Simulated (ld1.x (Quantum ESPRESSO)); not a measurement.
## Configuration tests for Cu (Z = 29) (RRKJ)

| Item | Value |
| --- | --- |
| Element | Cu (Z = 29) |
| Generator | ld1.x (Quantum ESPRESSO) 7.5 |
| Type | norm-conserving RRKJ (Kleinman–Bylander form) |
| Functional | BLYP |
| Relativity | scalar-relativistic |
| Frozen core | [Ne] |
| Valence charge | 19 |
| Reference configuration | 3s2 3p6 3d10 4s1 4p0 |
| Partial waves | 3s (bound): rc 0.85 bohr; 3p (bound): rc 0.85 bohr; 3d (bound): rc 0.80 bohr |
| Local potential | all-electron potential smoothed inside 0.70 bohr (lloc = -1) |
| Core correction | Bessel-smoothed model core inside 0.60 bohr |

Occupied shells without a wave of their own: 4s. They enter only through the test configuration that unscreens the potential, and ld1.x also counts them in the model core charge.

Energies are relative to the spin-unpolarised reference configuration 3s2 3p6 3d10 4s1 4p0; without spin polarisation the order of configurations can differ from experiment.

ld1.x takes every shell without a wave as core, so the model core holds the 4s electrons as well and exchange and correlation see them twice. This cancels in the reference configuration, but the file is broken for other ones, and its errors say nothing about a proper core correction.

| valence configuration | charge | ΔE all-electron (eV) | error AE − PS (meV) |
| --- | --- | --- | --- |
| 3s2 3p6 3d10 4s0 4p0 | +1 | 8.277 | -187 |
| 3s2 3p6 3d9 4s0 4p0 | +2 | 29.657 | -377 |
| 3s2 3p6 3d8 4s0 4p0 | +3 | 68.686 | -591 |
| 3s2 3p5 3d10 4s1 4p0 | +1 | 79.410 | -17 |
| 3s2 3p6 3d9 4s2 4p0 | 0 | 1.901 | +95 |
| 3s2 3p6 3d10 4s0 4p1 | 0 | 4.190 | -100 |
| 3s2 3p6 3d9 4s1 4p1 | 0 | 6.762 | -7.2 |

The run behind this took 2 s of wall time on one thread (processor not recorded).
